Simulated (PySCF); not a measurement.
Isomers of C7H5 (doublet state). Computed with PBE0-D3(BJ)/def2-SVP geometry optimisation, gas phase (PySCF). One conformer each; no zero-point energy, no entropy. No frequencies were run at this level. Point groups hold within 0.08 Å. The open-shell SCF solutions weren't tested for stability.

Task: Rank from lowest to highest electronic energy at this level (kcal/mol).
A. `[c]1ccc2c(c1)C2` [radical]
B. `[CH]1c2ccccc21` [radical]
C. `[C]1=CC=CC2=C1C2` [radical]

Result: B (0.0), C (21.4), A (22.9).

Neighbours under 5.0 kcal/mol apart ([c]1cccc2c1C2 and [c]1ccc2c(c1)C2) can change places with a better method, another conformer or zero-point energy. All arise from one parent by loss of a hydrogen atom ([CH]1c2ccccc21: H removed from sp3 C; [c]1cccc2c1C2: H removed from aryl C; [c]1ccc2c(c1)C2: H removed from aryl C), so the differences are those of the electronic X–H dissociation energies at this level.

| SMILES | E (Eh) | E rel (kcal/mol) | dipole (D) | point group | A, B, C (MHz) | ⟨S²⟩ |
| --- | --- | --- | --- | --- | --- | --- |
| [CH]1c2ccccc21 | -269.10583 | 0.0 | 0.13 | C2v | 5512, 3470, 2130 | 0.762 |
| [c]1cccc2c1C2 | -269.07179 | 21.4 | 1.21 | Cs | 6122, 3163, 2115 | 0.761 |
| [c]1ccc2c(c1)C2 | -269.06935 | 22.9 | 0.73 | Cs | 5602, 3358, 2129 | 0.762 |

Time and hardware: 3 timed runs behind this (PBE0-D3(BJ)/def2-SVP geometry optimisation; inputs of 12 atoms) needed 45 to 52 s of wall time each, on one thread (processor not recorded).
